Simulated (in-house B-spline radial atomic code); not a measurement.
Orbital energies and mean radii along the 92-electron series, configuration 1s2 2s2 2p6 3s2 3p6 3d10 4s2 4p6 4d10 4f14 5s2 5p6 5d10 5f5/2(6) 6s2 6p6. The effective charge is n√(-2ε), a non-relativistic measure. Computed with a B-spline radial code for spherical atoms: Dirac-Hartree-Fock, jj configuration that fills j = l - 1/2 first, finite nuclei.

```json
{"ion": "Pu2+", "Z": "94", "energy of 5p3/2 (Eh)": "-9.0521", "mean radius of 5p3/2 (bohr)": "0.7444", "energy of 5f5/2 (Eh)": "-0.79477", "mean radius of 5f5/2 (bohr)": "1.3363", "energy of 5d3/2 (Eh)": "-5.2696", "mean radius of 5d3/2 (bohr)": "0.83695", "effective charge of 5p3/2": "21.274"}
{"ion": "Am3+", "Z": "95", "energy of 5p3/2 (Eh)": "?", "mean radius of 5p3/2 (bohr)": "?", "energy of 5f5/2 (Eh)": "?", "mean radius of 5f5/2 (bohr)": "?", "energy of 5d3/2 (Eh)": "?", "mean radius of 5d3/2 (bohr)": "?", "effective charge of 5p3/2": "?"}
{"ion": "Cm4+", "Z": "96", "energy of 5p3/2 (Eh)": "-10.961", "mean radius of 5p3/2 (bohr)": "0.71431", "energy of 5f5/2 (Eh)": "-2.022", "mean radius of 5f5/2 (bohr)": "1.1223", "energy of 5d3/2 (Eh)": "-6.967", "mean radius of 5d3/2 (bohr)": "0.79412", "effective charge of 5p3/2": "23.411"}
{"ion": "Bk5+", "Z": "97", "energy of 5p3/2 (Eh)": "-12.03", "mean radius of 5p3/2 (bohr)": "0.69991", "energy of 5f5/2 (Eh)": "-2.7367", "mean radius of 5f5/2 (bohr)": "1.0537", "energy of 5d3/2 (Eh)": "-7.9215", "mean radius of 5d3/2 (bohr)": "0.77385", "effective charge of 5p3/2": "24.525"}
{"ion": "Cf6+", "Z": "98", "energy of 5p3/2 (Eh)": "?", "mean radius of 5p3/2 (bohr)": "?", "energy of 5f5/2 (Eh)": "?", "mean radius of 5f5/2 (bohr)": "?", "energy of 5d3/2 (Eh)": "?", "mean radius of 5d3/2 (bohr)": "?", "effective charge of 5p3/2": "?"}
{"ion": "Es7+", "Z": "99", "energy of 5p3/2 (Eh)": "-14.353", "mean radius of 5p3/2 (bohr)": "0.67249", "energy of 5f5/2 (Eh)": "-4.3398", "mean radius of 5f5/2 (bohr)": "0.94973", "energy of 5d3/2 (Eh)": "-10.008", "mean radius of 5d3/2 (bohr)": "0.73594", "effective charge of 5p3/2": "26.789"}
{"ion": "Fm8+", "Z": "100", "energy of 5p3/2 (Eh)": "-15.6", "mean radius of 5p3/2 (bohr)": "0.65946", "energy of 5f5/2 (Eh)": "-5.2222", "mean radius of 5f5/2 (bohr)": "0.9083", "energy of 5d3/2 (Eh)": "-11.133", "mean radius of 5d3/2 (bohr)": "0.71828", "effective charge of 5p3/2": "27.929"}
{"ion": "Md9+", "Z": "101", "energy of 5p3/2 (Eh)": "?", "mean radius of 5p3/2 (bohr)": "?", "energy of 5f5/2 (Eh)": "?", "mean radius of 5f5/2 (bohr)": "?", "energy of 5d3/2 (Eh)": "?", "mean radius of 5d3/2 (bohr)": "?", "effective charge of 5p3/2": "?"}
{"ion": "No10+", "Z": "102", "energy of 5p3/2 (Eh)": "-18.257", "mean radius of 5p3/2 (bohr)": "0.63469", "energy of 5f5/2 (Eh)": "-7.1388", "mean radius of 5f5/2 (bohr)": "0.839", "energy of 5d3/2 (Eh)": "-13.54", "mean radius of 5d3/2 (bohr)": "0.68535", "effective charge of 5p3/2": "30.213"}
{"ion": "Lr11+", "Z": "103", "energy of 5p3/2 (Eh)": "-19.663", "mean radius of 5p3/2 (bohr)": "0.62292", "energy of 5f5/2 (Eh)": "-8.1706", "mean radius of 5f5/2 (bohr)": "0.80943", "energy of 5d3/2 (Eh)": "-14.819", "mean radius of 5d3/2 (bohr)": "0.67", "effective charge of 5p3/2": "31.355"}
{"ion": "Rf12+", "Z": "104", "energy of 5p3/2 (Eh)": "-21.119", "mean radius of 5p3/2 (bohr)": "0.61155", "energy of 5f5/2 (Eh)": "-9.2498", "mean radius of 5f5/2 (bohr)": "0.78249", "energy of 5d3/2 (Eh)": "-16.146", "mean radius of 5d3/2 (bohr)": "0.65532", "effective charge of 5p3/2": "32.495"}
```

Fill in the row of Am3+.

energy of 5p3/2 (Eh): -9.9643; mean radius of 5p3/2 (bohr): 0.72915; energy of 5f5/2 (Eh): -1.3715; mean radius of 5f5/2 (bohr): 1.2106; energy of 5d3/2 (Eh): -6.079; mean radius of 5d3/2 (bohr): 0.81522; effective charge of 5p3/2: 22.321.

Fill in the row of Cf6+.

energy of 5p3/2 (Eh): -13.161; mean radius of 5p3/2 (bohr): 0.68598; energy of 5f5/2 (Eh): -3.5105; mean radius of 5f5/2 (bohr): 0.99745; energy of 5d3/2 (Eh): -8.9364; mean radius of 5d3/2 (bohr): 0.75445; effective charge of 5p3/2: 25.653.

Fill in the row of Md9+.

energy of 5p3/2 (Eh): -16.902; mean radius of 5p3/2 (bohr): 0.64686; energy of 5f5/2 (Eh): -6.1557; mean radius of 5f5/2 (bohr): 0.87172; energy of 5d3/2 (Eh): -12.311; mean radius of 5d3/2 (bohr): 0.70143; effective charge of 5p3/2: 29.071.

How does the screening of 5p3/2 change?

Z less the effective charge goes from 72.73 at Z = 94 to 71.50 at Z = 104; as the effective charge is taken from the energy by the non-relativistic formula, relativistic binding enters this too.

Run times: 11 timed runs behind this needed 1.1 to 4 s of wall time each (median 1.5 s), on one thread (processor not recorded).
